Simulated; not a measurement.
Values are calculated unless marked as measured or tabulated.
All-electron atom: the californium ion Cf69+ in [Ar] 3d10 4s1 (the NIST ground configuration).

Code: a radial shooting solver on a logarithmic mesh with Libxc functionals. Model: Dirac Kohn-Sham, exchange-only PBE, spin-unpolarised, spherical densities, finite nucleus; Fermi nuclear charge, rms radius 5.84 fm (estimated from 0.836 A^(1/3) + 0.57 fm).

Energy parts (eV):
part                   energy
total              -779022.56
kinetic            1014575.42
electron-nucleus  -1896403.42
Hartree             112473.40
exchange             -9667.96

Orbitals (lengths in bohr, moments of r in powers of bohr; r(90%) holds 90 % of the orbital's charge):
| orbital | occ. | eigenvalue (eV) | r(90%) | <r> |
|---|---|---|---|---|
| 1s1/2 | 2 | -139805.3 | 0.0231 | 0.01240 |
| 2s1/2 | 2 | -30445.47 | 0.0812 | 0.05104 |
| 2p1/2 | 2 | -29641.38 | 0.0698 | 0.04088 |
| 2p3/2 | 4 | -24343.57 | 0.0844 | 0.05189 |
| 3s1/2 | 2 | -10986.84 | 0.193 | 0.1310 |
| 3p1/2 | 2 | -10626.92 | 0.185 | 0.1223 |
| 3p3/2 | 4 | -9327.107 | 0.210 | 0.1406 |
| 3d3/2 | 4 | -8782.183 | 0.186 | 0.1204 |
| 3d5/2 | 6 | -8522.903 | 0.193 | 0.1257 |
| 4s1/2 | 1 | -5502.485 | 0.366 | 0.2579 |

The highest occupied level is 4s1/2 at -5502.5 eV. For comparison, the ionisation energy in NIST's Atomic Spectra Database is 5520 eV (theoretical). In exact Kohn-Sham theory the highest level is minus the ionisation energy, but local and semilocal functionals leave it too shallow, through self-interaction and a potential that decays too fast; potentials with the right tail come closer. Summed over all electrons, <r^2> = 0.4431 bohr^2, which gives a Langevin (diamagnetic) susceptibility term of -0.351 x 10^-6 cm^3/mol. The electron density at the nucleus is 1.022e+07 e/bohr^3. The density falls to 0.001 e/bohr^3 at r = 0.62 bohr.

Beside tabulated values, note that spin-unpolarised runs miss the spin-polarisation part of the exchange energy of open shells.

Timing: the run behind this took 0.07 s of wall time on one thread (processor not recorded).
